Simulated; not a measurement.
Reactions of F₂GaH₃OSi, SMILES `[F][Ga]([F])[O][SiH3]`.

Computed with an electronic-structure code on PBE0-D4/def2-TZVP structures; ΔE is electronic, products minus reactants. CBS: MP2 limit from def2 TZ/QZ plus the TZ coupled-cluster correction, frozen cores. This one scheme is used for every species, atoms too. No spin–orbit coupling; open shells (•) take unrestricted orbitals. Spin–orbit coupling would lower the free atoms: a little for F. def2 core potentials past Kr. Bonds to Ga, Se, Sn are less sure, by a few kJ/mol each and by 10 to 20 or more in all where they break to atoms, as the def2 sets lack core-valence functions. Scalar relativity is left out up to krypton. Each species was taken in one conformer, which may not be the lowest.

Q: Order these by ΔE at CCSD(T)/CBS, lowest first. (Best estimate.)
A. `[F][Ga]([F])[O][SiH3]` + `[NH2][SnH]([OH])[F]` → `[NH2][SnH]([F])[O][SiH3]` + `[OH][Ga]([F])[F]`
B. `[F][Ga]([F])[O][SiH3]` + `O[Si](O)(F)[SeH]` → `[F][Ga]([F])[SeH]` + `O[Si](O)(F)O[SiH3]`
C. `[F][Ga]([F])[O][SiH3]` + `N#[C][Al]([F])[F]` → `N#[C][Ga]([F])[F]` + `[F][Al]([F])[O][SiH3]`
D. `[F][Ga]([F])[O][SiH3]` + `BN[SiH2]F` → `BN([SiH3])[SiH2]F` + `[OH][Ga]([F])[F]`
E. `[F][Ga]([F])[O][SiH3]` + `C[SeH]` → `C[Se][Ga]([F])[F]` + `O[SiH3]`
F. `[F][Ga]([F])[O][SiH3]` → F• + `[F][Ga][O][SiH3]`•
G. `[F][Ga]([F])[O][SiH3]` + `NCS` → `[SiH3]NCS` + `[OH][Ga]([F])[F]`
H. `[F][Ga]([F])[O][SiH3]` + `C[O][Ga]([Cl])[Cl]` → `[SiH3][O][Ga]([Cl])[Cl]` + `C[O][Ga]([F])[F]`

A: B (-121.3 kJ/mol), C (-60.6 kJ/mol), E (-44.8 kJ/mol), A (-7.4 kJ/mol), H (+1.2 kJ/mol), G (+46.7 kJ/mol), D (+56.1 kJ/mol), F (+538.4 kJ/mol).

Largest T1 diagnostic: 0.016, for `[F][Ga][O][SiH3]`•.

Wall-clock times of runs on species here (5 to 12 atoms): PBE0-D4/def2-TZVP relaxation (21 runs), 4.9 s to 3.8 min each on 2 to 4 threads, plus one NVIDIA H100 GPU for 2 of the runs; PBE0-D4/def2-TZVP vibrational analysis (18 runs), 21 s to 5.2 min each on 2 to 4 threads, plus one NVIDIA H100 GPU for one of the runs. They ran on various AMD EPYC, Arm Neoverse and Intel Xeon processors (where recorded). Some hosts and some GPUs were shared, so the times are rough. The program was a development build.
